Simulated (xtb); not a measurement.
xtb input (GFN2-xTB):

```bash
xtb mol.xyz --gfn 2 --ohess tight --chrg -1 --uhf 0
```
mol.xyz:
```
8

Br     2.08253005    -1.13623484     0.36739374
C      0.25620035    -0.45117974     0.14887004
C     -0.85356744    -1.29496544     0.29902765
C     -1.96322933    -0.53753258     0.01328611
Se    -1.64779460     1.41986799    -0.42393704
C      0.12372742     0.92054358    -0.22840568
H     -3.04666957    -0.81520668     0.07685933
H      0.91548702     1.59249121    -0.32028881
```

Output (the five-membered ring opens at the C4–Se5 bond during the optimisation, so the final distances, frequencies and energies are those of the open-chain anion HC≡C–C(Br)=CH–Se⁻):

```
           -------------------------------------------------
          |                Calculation Setup                |
           -------------------------------------------------

           -------------------------------------------------
          |                 G F N 2 - x T B                 |
           -------------------------------------------------

        Reference                      10.1021/acs.jctc.8b01176
      * Hamiltonian:
        H0-scaling (s, p, d)           1.850000    2.230000    2.230000
        zeta-weighting                 0.500000
      * Dispersion:
        s8                             2.700000
        a1                             0.520000
        a2                             5.000000
        s9                             5.000000
      * Repulsion:
        kExp                           1.500000    1.000000
        rExp                           1.000000
      * Coulomb:
        alpha                          2.000000
        third order                    shell-resolved
        anisotropic                    true
        a3                             3.000000
        a5                             4.000000
        cn-shift                       1.200000
        cn-exp                         4.000000
        max-rad                        5.000000

          ...................................................
          :                      SETUP                      :
          :.................................................:
          :  # basis functions                  38          :
          :  # atomic orbitals                  36          :
          :  # shells                           16          :
          :  # electrons                        32          :
          :  max. iterations                   250          :
          :  Hamiltonian                  GFN2-xTB          :
          :  restarted?                      false          :
          :  GBSA solvation                  false          :
          :  PC potential                    false          :
          :  electronic temp.          300.0000000     K    :
          :  accuracy                    1.0000000          :
          :  -> integral cutoff          0.2500000E+02      :
          :  -> integral neglect         0.1000000E-07      :
          :  -> SCF convergence          0.1000000E-05 Eh   :
          :  -> wf. convergence          0.1000000E-03 e    :
          :  Broyden damping             0.4000000          :
          :  net charge                         -1          :
          :  unpaired electrons                  0          :
          ...................................................

 iter      E             dE          RMSdq      gap      omega  full diag
   1    -17.0615374 -0.170615E+02  0.694E+00    2.81       0.0  T
   2    -17.0960583 -0.345209E-01  0.441E+00    1.71       1.0  T
   3    -17.0955114  0.546923E-03  0.215E+00    2.51       1.0  T
   4    -17.1020466 -0.653527E-02  0.133E+00    1.91       1.0  T
   5    -17.1088956 -0.684893E-02  0.741E-01    2.13       1.0  T
   6    -17.1106116 -0.171601E-02  0.473E-01    2.12       1.0  T
[...]

 * 5 selected distances

     #   Z          #   Z                                           value/Å
     3   6 C        4   6 C                                       1.2038716
     2   6 C        6   6 C                                       1.3383425
     5  34 Se       6   6 C                                       1.8488508 (max)
Molecule has the following symmetry elements: (sigma)
It seems to be the Cs point group
     4   6 C        7   1 H                                       1.0481727 (min)
     6   6 C        8   1 H                                       1.0837051

 * 3 distinct bonds (by element types)

   Z      Z             #   av. dist./Å        max./Å        min./Å
   1 H    6 C           2     1.0659389     1.0837051     1.0481727
   6 C    6 C           2     1.2711070     1.3383425     1.2038716
   6 C   34 Se          1     1.8488508     1.8488508     1.8488508

           -------------------------------------------------
          |               Frequency Printout                |
           -------------------------------------------------
 projected vibrational frequencies (cm⁻¹)
eigval :       -0.00    -0.00    -0.00     0.00     0.00     0.00
eigval :       91.75   154.54   156.06   203.14   211.57   375.69
eigval :      402.15   560.09   583.48   680.34   699.23   782.75
eigval :      990.43  1248.24  1555.63  2221.41  3009.05  3396.40
 reduced masses (amu)
   1: 55.65   2: 57.21   3: 38.44   4: 76.62   5: 70.86   6: 55.84   7: 25.55   8: 20.66
   9: 32.14  10: 69.54  11: 10.89  12: 20.03  13: 10.20  14: 10.53  15:  4.27  16:  7.20
  17: 16.95  18:  3.28  19: 10.19  20:  3.45  21: 11.86  22: 11.14  23:  1.82  24:  2.45
 IR intensities (km·mol⁻¹)
   1:  2.15   2:  3.05   3:  2.78   4:  1.27   5:  3.85   6:  3.92   7:  1.01   8:  6.89
   9:  2.00  10:  1.79  11:  0.46  12:  0.38  13:  7.75  14:  2.50  15: 10.84  16: 37.96
  17: 13.35  18:  2.21  19: 36.59  20: 31.86  21:144.52  22: 70.02  23: 59.76  24:  2.47
 Raman intensities (Ä⁴*amu⁻¹)
   1:  0.00   2:  0.00   3:  0.00   4:  0.00   5:  0.00   6:  0.00   7:  0.00   8:  0.00
   9:  0.00  10:  0.00  11:  0.00  12:  0.00  13:  0.00  14:  0.00  15:  0.00  16:  0.00
  17:  0.00  18:  0.00  19:  0.00  20:  0.00  21:  0.00  22:  0.00  23:  0.00  24:  0.00
 output can be read by thermo (or use thermo option).
 writing <g98.out> molden fake output.
 recommended (thermochemical) frequency scaling factor: 1.0
           -------------------------------------------------
          |             Thermodynamic Functions             |
           -------------------------------------------------

cs  symmetry found (for desy threshold:  0.10E+00) used in thermo

          ...................................................
          :                      SETUP                      :
          :.................................................:
          :  # frequencies                          18      :
          :  # imaginary freq.                       0      :
          :  linear?                             false      :
          :  only rotor calc.                    false      :
          :  symmetry                               cs      :
          :  rotational number                       1      :
          :  scaling factor                  1.0000000      :
          :  rotor cutoff                   50.0000000 cm⁻¹ :
          :  imag. cutoff                  -20.0000000 cm⁻¹ :
          :.................................................:

    mode    ω/cm⁻¹     T·S(HO)/kcal·mol⁻¹    T·S(FR)/kcal·mol⁻¹   T·S(vib)
   ------------------------------------------------------------------------
       1     91.75    -1.08001 ( 91.90%)    -0.87663 (  8.10%)    -1.06353
       2    154.54    -0.77982 ( 98.92%)    -0.72221 (  1.08%)    -0.77919
       3    156.06    -0.77431 ( 98.96%)    -0.71932 (  1.04%)    -0.77373
       4    203.14    -0.62745 ( 99.63%)    -0.64122 (  0.37%)    -0.62750
       5    211.57    -0.60526 ( 99.69%)    -0.62917 (  0.31%)    -0.60533
   ------------------------------------------------------------------------

   temp. (K)  partition function   enthalpy   heat capacity  entropy
                                   cal/mol     cal/K/mol   cal/K/mol   J/K/mol
 298.15  VIB   44.5                 2814.209     17.484     16.925
         ROT  0.945E+06              888.752      2.981     30.324
         INT  0.421E+08             3702.962     20.465     47.249
         TR   0.292E+28             1481.254      4.968     41.895
Note: The following floating-point exceptions are signalling: IEEE_UNDERFLOW_FLAG IEEE_DENORMAL
normal termination of xtb
         TOT                        5184.2155    25.4335    89.1440   372.9785

       T/K    H(0)-H(T)+PV         H(T)/Eh          T*S/Eh         G(T)/Eh
   ------------------------------------------------------------------------
    298.15    0.826157E-02    0.477239E-01    0.423552E-01    0.536871E-02
   ------------------------------------------------------------------------

         :::::::::::::::::::::::::::::::::::::::::::::::::::::
         ::                  THERMODYNAMIC                  ::
         :::::::::::::::::::::::::::::::::::::::::::::::::::::
         :: total free energy         -17.004686994316 Eh   ::
         ::.................................................::
         :: total energy              -17.010055704686 Eh   ::
         :: zero point energy           0.039462323647 Eh   ::
         :: G(RRHO) w/o ZPVE           -0.034093613278 Eh   ::
         :: G(RRHO) contrib.            0.005368710369 Eh   ::
         :::::::::::::::::::::::::::::::::::::::::::::::::::::

optimized geometry written to: xtbopt.xyz

           -------------------------------------------------
          | TOTAL ENERGY              -17.010055704686 Eh   |
          | TOTAL ENTHALPY            -16.962331807688 Eh   |
          | TOTAL FREE ENERGY         -17.004686994316 Eh   |
          | GRADIENT NORM               0.000252017652 Eh/α |
          | HOMO-LUMO GAP               2.575372012198 eV   |
           -------------------------------------------------

------------------------------------------------------------------------
------------------------------------------------------------------------
 total:
 SCF:
 ANC optimizer:
 analytical hessian:
```
